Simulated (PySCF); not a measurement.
**How methods differ on the ionisation energy of Bk⁶³⁺**

Bk⁶³⁺ [Ar] 3d10 4s2 4p4 [4p1/2^2 4p3/2^2, M_J = 2] → Bk⁶⁴⁺ [Ar] 3d10 4s2 4p3 [4p1/2^2 4p3/2^1, M_J = 3/2], as a difference of total energies. All numbers are calculated (PySCF 2.14, the two-component X2C-1e Hamiltonian, in an even-tempered Gaussian basis (15 s from 12 bohr⁻², ratio 2.8; 14 p from 15 bohr⁻², ratio 2.8; 8 d from 27 bohr⁻², ratio 2.8; 4 f from 64 bohr⁻², ratio 3)). Correlated levels: [Ne] frozen; the 76 highest virtual spinors dropped. "Screened" scales the spin-orbit matrix elements by Boettger's factors to mimic the two-electron term; Breit and QED terms are absent.

```
                    method  ionisation energy (eV)
           GHF (spin-free)                  4453.8
          GMP2 (spin-free)                  4455.2
 GHF (screened spin-orbit)                  4356.8
GMP2 (screened spin-orbit)                  4357.8
```

Breit and QED terms and the two-electron picture change are absent.

The spin-free rows relax to the high-spin LS determinant and lack the spin-orbit shift.

The labels give the starting determinants; with spin-orbit coupling the two ends relaxed to ⟨J²⟩ = 6.00, ⟨L²⟩ = 3.49, ⟨S²⟩ = 1.56 and ⟨J²⟩ = 3.75, ⟨L²⟩ = 2.78, ⟨S²⟩ = 1.61.

For comparison: 4365 ± 19 eV (theoretical estimate listed by NIST; NIST Atomic Spectra Database, ionization energies).
